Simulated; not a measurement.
Species: In4+. Configuration: [Kr] 4d9.

All-electron calculation, Dirac Kohn-Sham, LDA (Slater exchange, Perdew-Wang correlation), spin-unpolarised, spherical densities, point nucleus; open shells are shared between the two j in proportion to 2j + 1. Program: a radial shooting solver on a logarithmic mesh with Libxc functionals.

Energy parts (eV):
part                       energy
total                 -159838.545
kinetic                167917.863
electron-nucleus      -385847.104
Hartree                 62258.569
exchange-correlation    -4167.873

Orbitals (lengths in bohr, moments of r in powers of bohr):
[
 {"orbital": "1s1/2", "occ.": "2", "eigenvalue (eV)": "-27753.35", "<1/r>": "51.81", "<r>": "0.02974", "<r^4>": "3.729e-06"},
 {"orbital": "2s1/2", "occ.": "2", "eigenvalue (eV)": "-4197.389", "<1/r>": "11.99", "<r>": "0.1282", "<r^4>": "0.0006521"},
 {"orbital": "2p1/2", "occ.": "2", "eigenvalue (eV)": "-3919.849", "<1/r>": "11.98", "<r>": "0.1085", "<r^4>": "0.0004212"},
 {"orbital": "2p3/2", "occ.": "4", "eigenvalue (eV)": "-3709.273", "<1/r>": "11.19", "<r>": "0.1138", "<r^4>": "0.0004917"},
 {"orbital": "3s1/2", "occ.": "2", "eigenvalue (eV)": "-835.9180", "<1/r>": "4.221", "<r>": "0.3489", "<r^4>": "0.02971"},
 {"orbital": "3p1/2", "occ.": "2", "eigenvalue (eV)": "-723.7654", "<1/r>": "4.132", "<r>": "0.3397", "<r^4>": "0.02896"},
 {"orbital": "3p3/2", "occ.": "4", "eigenvalue (eV)": "-685.7200", "<1/r>": "3.939", "<r>": "0.3509", "<r^4>": "0.03273"},
 {"orbital": "3d3/2", "occ.": "4", "eigenvalue (eV)": "-486.6021", "<1/r>": "3.784", "<r>": "0.3224", "<r^4>": "0.02841"},
 {"orbital": "3d5/2", "occ.": "6", "eigenvalue (eV)": "-478.7968", "<1/r>": "3.734", "<r>": "0.3260", "<r^4>": "0.02953"},
 {"orbital": "4s1/2", "occ.": "2", "eigenvalue (eV)": "-167.6748", "<1/r>": "1.656", "<r>": "0.8432", "<r^4>": "0.9644"},
 {"orbital": "4p1/2", "occ.": "2", "eigenvalue (eV)": "-130.7231", "<1/r>": "1.542", "<r>": "0.8923", "<r^4>": "1.277"},
 {"orbital": "4p3/2", "occ.": "4", "eigenvalue (eV)": "-123.8652", "<1/r>": "1.479", "<r>": "0.9214", "<r^4>": "1.452"},
 {"orbital": "4d3/2", "occ.": "3.6", "eigenvalue (eV)": "-65.8843", "<1/r>": "1.205", "<r>": "1.103", "<r^4>": "3.529"},
 {"orbital": "4d5/2", "occ.": "5.4", "eigenvalue (eV)": "-64.9265", "<1/r>": "1.190", "<r>": "1.115", "<r^4>": "3.685"}
]

The highest occupied level is 4d5/2 at -64.926 eV. The density falls to 0.001 e/bohr^3 at r = 2.81 bohr. Summed over all electrons, <r^2> = 22.83 bohr^2, which gives a Langevin (diamagnetic) susceptibility term of -18.1 x 10^-6 cm^3/mol. For comparison, the ionisation energy in NIST's Atomic Spectra Database is 69 eV (semi-empirical). In exact Kohn-Sham theory the highest level is minus the ionisation energy, but local and semilocal functionals leave it too shallow, through self-interaction and a potential that decays too fast; potentials with the right tail come closer.

Beside tabulated values, note that spin-unpolarised runs miss the spin-polarisation part of the exchange energy of open shells.

Cost: the run behind this took 0.13 s (wall time) on one thread (processor not recorded).
